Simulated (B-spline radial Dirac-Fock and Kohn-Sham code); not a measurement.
In the model described below, an M2 (3p1/2) vacancy in meitnerium as Mt⁴⁺, [Rn] 5f14 6d5 (predicted ground configuration), lives for 0.038 fs, which corresponds to a natural width of 17.5 eV. Out of 1000 such holes, about 20 decay by emitting a photon, 857 by a Coster-Kronig transition that moves the hole within the M shell, and the rest by ordinary Auger emission. The strongest X-ray line is M2-M4 at 2976.3 eV, with 37 % of the radiative rate. The strongest electron group is M2-M4N7 near 1988 eV, with 24 % of the non-radiative rate. The Coster-Kronig yields by final subshell (the deeper hole where both stay in the shell) are M3 0.101, M4 0.647, M5 0.109. Independent-particle models tend to overestimate Coster-Kronig rates.

Calculated with a radial B-spline solver, using independent-particle radiative and Coulomb Auger rates from relativistic LDA hole-state orbitals, with Dirac-Fock energies.
